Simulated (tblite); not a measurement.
C6H8NO2 (doublet state).
Z-matrix (Å and degrees, GFN2-xTB geometry), rows numbered from 1:
```
C 
O   1  1.4049
C   2  1.4134  1  114.35
C   3  1.5296  2  107.56  1  -164.64
C   3  1.4977  2  111.91  1    74.55
C   5  1.4132  3  129.44  2  -158.64
N   6  1.2786  5  113.97  3  -178.08
O   7  1.3690  6  106.22  5    -0.15
C   8  1.3432  7  108.12  6     0.27
H   1  1.0881  2  106.21  3   176.49
H   1  1.0965  2  111.97  3   -64.15
H   1  1.0974  2  111.15  3    57.53
H   3  1.1042  2  109.67  1   -45.83
H   4  1.0860  3  109.48  2    58.81
H   4  1.0865  3  109.51  2   -60.25
H   4  1.0863  3  110.10  2   179.31
H   9  1.0722  5  131.55  3    -2.12
```

Calculated harmonic vibrations of the isolated species, GFN2-xTB (tblite), most abundant isotopes, no scaling. Errors from tens to a few hundred cm⁻¹ against measured bands are possible. One conformer, not necessarily the lowest. Open shells enter through the occupations alone, without spin polarisation, and single modes of such species can be off by tens of per cent.

Harmonic wavenumbers (cm⁻¹): 37.8, 98.6, 136.8, 163.8, 185.7, 212.5, 264.5, 352.4, 458.1, 492.4, 586.4, 632.2, 686.2, 789.7, 827.6, 889.2, 923.0, 961.7, 1039.8, 1071.8, 1079.4, 1089.9, 1120.2, 1134.7, 1186.9, 1202.9, 1250.6, 1291.5, 1338.3, 1390.7, 1407.5, 1457.8, 1469.0, 1469.5, 1486.7, 1491.7, 1575.4, 2820.0, 2898.6, 2922.8, 3029.5, 3048.7, 3052.9, 3056.3, 3168.9.

A = 3027, B = 1175, C = 983.9 MHz; mass 126.056 u (most abundant isotopes); point group C1, symmetry number 1; spin multiplicity 2.

**Question.** What is the zero-point energy?

**Answer.** ½Σν̃ = 28625 cm⁻¹ = 81.84 kcal/mol.

**Question.** Give the ideal-gas entropy at 200 K and 1 bar in the rigid-rotor, harmonic-oscillator model (classical rotation).

**Answer.** Translation 38.45, rotation 27.72, vibration 16.78, spin (R ln 2) 1.38: S = 84.3 cal/(mol K).

**Question.** And Cp and H(200 K) − H(0)?

**Answer.** Cp = 25.62 cal/(mol K), of which vibrations give 17.68 (their classical limit is 45 R = 89.4); H(200 K) − H(0) = 3.41 kcal/mol without the zero-point energy, 1.82 from vibrations.

**Question.** Which modes carry the vibrational entropy at 200 K?

**Answer.** 37.8 cm⁻¹: 4.58; 98.6 cm⁻¹: 2.71; 136.8 cm⁻¹: 2.10; 163.8 cm⁻¹: 1.77; 185.7 cm⁻¹: 1.55; 212.5 cm⁻¹: 1.33 cal/(mol K); the other 39 give 2.74 together.

**Question.** What must be added to the electronic energy to get the Gibbs energy at 200 K and 1 bar?

**Answer.** ZPE + [H(200 K) − H(0)] − T·S = 81.84 + 3.41 − 16.86 = 68.39 kcal/mol.

**Question.** Blend soft modes into free rotors: weight 1/[1 + (100 cm⁻¹/ν̃)⁴] for the oscillator and the rest for a rotor with moment μB/(μ + B), μ = h/(8π²ν), B = 10⁻⁴⁴ kg m². What vibrational entropy results?

**Answer.** 15.61 cal/(mol K) in place of 16.78, which changes −T·S at 200 K by +0.23 kcal/mol.

**Question.** How do the functions run with temperature in this model?

**Answer.** 
| T (K) | S (cal/(mol K)) | Cp (cal/(mol K)) | H − H(0) (kcal/mol) | G − H(0) (kcal/mol) | ln q(vib) |
| --- | --- | --- | --- | --- | --- |
| 150 | 77.5 | 21.7 | 2.23 | -9.40 | 2.70 |
| 250 | 90.5 | 29.8 | 4.80 | -17.82 | 4.99 |
| 298.15 | 96.1 | 34.1 | 6.34 | -22.32 | 6.08 |
| 400 | 107.4 | 43.2 | 10.28 | -32.69 | 8.36 |
| 600 | 127.9 | 57.7 | 20.47 | -56.26 | 12.80 |
| 900 | 154.1 | 71.2 | 39.99 | -98.68 | 19.17 |

q(vib) and H(0) count from the zero-point level.

Hindered rotation and anharmonicity are outside this model. Other conformers, if any are populated, would add a mixing term that is left out. The structure is chiral; the term R ln 2 for an equal mix with its mirror image is left out.

Cost: the GFN2-xTB harmonic vibrations run behind this (17 atoms in its input) took 0.56 s on one thread of Arm Neoverse V1. The host was shared, so the time is rough.
